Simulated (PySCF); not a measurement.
Atom-mapped SMILES (the numbers label the heavy atoms): `[F:1][C:2]1=[CH:3][c:4]2[cH:5][cH:6][cH:7][cH:8][c:9]2[CH2:10][CH2:11]1`; H(Xn) means a hydrogen on atom n.

[PySCF 2.14: σ from GIAO-CAM-B3LYP/pcSseg-2; geometry from PBE0-D3(BJ)/def2-SVP; spin–spin couplings from B3LYP/pcJ-1 (spin–dipole term only in couplings to heteroatoms); one conformer; no relativistic terms; in vacuum; equivalent nuclei averaged]

Q: Predict the 2D correlation tables (HSQC, COSY, HMBC).

A: 

HSQC (one-bond C–H):
```tsv
δH	δC	¹J(C,H) (Hz)
7.37 (H(C6))	139.7 (C6)	167
7.30 (H(C8))	139.6 (C8)	163
7.30 (H(C7))	138.6 (C7)	167
7.17 (H(C5))	138.4 (C5)	164
6.27 (H(C3))	116.1 (C3)	168
2.95 (H(C10))	33.3 (C10)	134
2.46 (H(C11))	29.5 (C11)	135
```

COSY cross peaks (|J| ≥ 2 Hz):
```tsv
δH	δH	abs. J (Hz)	bonds
7.37 (H(C6))	7.30 (H(C7))	8.4	3
7.37 (H(C6))	7.17 (H(C5))	8.4	3
7.30 (H(C8))	7.30 (H(C7))	8.3	3
2.95 (H(C10))	2.46 (H(C11))	11.0	3
```

HMBC (two and three bonds, |J| ≥ 2.5 Hz):
```tsv
δH	δC [abs. J in Hz]
7.37 (H(C6))	148.3 (C4) [8.4], 139.6 (C8) [8.4]
7.30 (H(C8))	148.3 (C4) [7.0], 139.7 (C6) [8.1], 33.3 (C10) [5.3]
7.30 (H(C7))	146.3 (C9) [8.2], 138.4 (C5) [8.3]
7.17 (H(C5))	146.3 (C9) [6.8], 138.6 (C7) [8.3], 116.1 (C3) [6.4]
6.27 (H(C3))	181.8 (C2) [6.7], 146.3 (C9) [5.4], 138.4 (C5) [4.8], 29.5 (C11) [4.8]
2.95 (H(C10))	181.8 (C2) [7.7], 148.3 (C4) [4.3], 146.3 (C9) [5.9], 139.6 (C8) [4.1], 29.5 (C11) [4.1]
2.46 (H(C11))	181.8 (C2) [9.8], 146.3 (C9) [6.3], 116.1 (C3) [4.3], 33.3 (C10) [4.2]
```

δ = σ(ref) − σ, references computed at the same level: ¹H (31.34 ppm) and ¹³C (182.55 ppm) against TMS.

Short H···H contacts in this conformer between protons four or more bonds apart (candidates for NOE cross peaks, intensity ∝ r⁻⁶): H(C8)···H(C10) 2.45 Å, H(C3)···H(C5) 2.53 Å.

Common functionals overestimate the size of one-bond C–F couplings by tens of Hz; these are unscaled. Unscaled 3J(H,H) at this level run about 10 % above measured values. Shifts are as computed, not scaled to solution data. Of 1328 compounds with measured shifts, 309 miss one by over three times the rms of a fit or turn the order of signals round; such compounds aren't used in these exercises. Signals without a measured value on file couldn't be tested in this way.

Wall times with 20 atoms in the input: B3LYP/pcJ-1 indirect spin-spin coupling, 80 s; CAM-B3LYP/pcSseg-2 NMR shielding, 2.4 min. They ran on 2 threads of Intel Xeon Platinum 8488C. Each time covers all that its run computed. The hosts were shared with other jobs.
